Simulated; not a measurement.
All-electron atom: Mt in [Rn] 5f14 6d7 7p2 (a chosen configuration; the ground configuration is not known).

Calculated with a radial shooting solver on a logarithmic mesh with Libxc functionals: Dirac Kohn-Sham, PBE, spin-unpolarised, spherical densities, finite nucleus; open shells fill j = l - 1/2 first; Fermi nuclear charge, rms radius 6.02 fm (estimated from 0.836 A^(1/3) + 0.57 fm).

Energy parts (eV):
part                       energy
total                 -1195939.02
kinetic                1656971.83
electron-nucleus      -3265436.24
Hartree                 430619.03
exchange-correlation    -18093.65

Orbitals (lengths in bohr, moments of r in powers of bohr; r(max) is where P^2 peaks):
| orbital | occ. | eigenvalue (eV) | r(max) | <r^4> | <r^2> |
|---|---|---|---|---|---|
| 1s1/2 | 2 | -177783.6 | 0.005677 | 7.436e-08 | 0.0001552 |
| 2s1/2 | 2 | -35638.28 | 0.03651 | 9.092e-06 | 0.002214 |
| 2p1/2 | 2 | -34684.55 | 0.02424 | 4.808e-06 | 0.001442 |
| 2p3/2 | 4 | -25388.61 | 0.03572 | 0.00001328 | 0.002591 |
| 3s1/2 | 2 | -9468.834 | 0.1047 | 0.0003261 | 0.01456 |
| 3p1/2 | 2 | -9004.306 | 0.09546 | 0.0002646 | 0.01276 |
| 3p3/2 | 4 | -6771.336 | 0.1178 | 0.0005503 | 0.01873 |
| 3d3/2 | 4 | -6040.575 | 0.08923 | 0.0003331 | 0.01375 |
| 3d5/2 | 6 | -5645.789 | 0.09476 | 0.0004025 | 0.01528 |
| 4s1/2 | 2 | -2656.897 | 0.2319 | 0.006167 | 0.06565 |
| 4p1/2 | 2 | -2431.488 | 0.2262 | 0.005975 | 0.06387 |
| 4p3/2 | 4 | -1802.609 | 0.2673 | 0.01125 | 0.08822 |
| 4d3/2 | 4 | -1450.309 | 0.2533 | 0.01078 | 0.08420 |
| 4d5/2 | 6 | -1345.770 | 0.2641 | 0.01260 | 0.09123 |
| 4f5/2 | 6 | -882.6042 | 0.2168 | 0.01059 | 0.07904 |
| 4f7/2 | 8 | -852.2153 | 0.2214 | 0.01139 | 0.08216 |
| 5s1/2 | 2 | -665.8136 | 0.4640 | 0.09201 | 0.2573 |
| 5p1/2 | 2 | -566.8048 | 0.4693 | 0.1016 | 0.2684 |
| 5p3/2 | 4 | -391.2136 | 0.5476 | 0.1919 | 0.3687 |
| 5d3/2 | 4 | -246.6807 | 0.5690 | 0.2638 | 0.4232 |
| 5d5/2 | 6 | -221.4357 | 0.5917 | 0.3125 | 0.4602 |
| 6s1/2 | 2 | -112.9344 | 0.9350 | 1.779 | 1.122 |
| 6p1/2 | 2 | -79.0896 | 0.9886 | 2.493 | 1.311 |
| 5f5/2 | 6 | -53.8851 | 0.6492 | 0.8330 | 0.6913 |
| 5f7/2 | 8 | -48.9737 | 0.6625 | 0.9309 | 0.7279 |
| 6p3/2 | 4 | -45.7009 | 1.190 | 5.811 | 1.980 |
| 7s1/2 | 0 | -9.5635 | 2.256 | 97.82 | 7.905 |
| 6d3/2 | 4 | -9.1259 | 1.481 | 29.63 | 4.039 |
| 6d5/2 | 3 | -6.8507 | 1.578 | 44.00 | 4.829 |
| 7p1/2 | 2 | -3.6452 | 2.758 | 332.2 | 13.80 |
| 7p3/2 | 0 | -1.5720 | 3.738 | 1331 | 27.14 |

The highest occupied level is 7p1/2 at -3.645 eV. The configuration is held as typed, so some empty levels lie below it. Summed over all electrons, <r^2> = 90.90 bohr^2, which gives a Langevin (diamagnetic) susceptibility term of -72 x 10^-6 cm^3/mol. The electron density at the nucleus is 2.674e+07 e/bohr^3.

Timing: the calculation behind this took 0.26 s of wall time on one thread (processor not recorded).
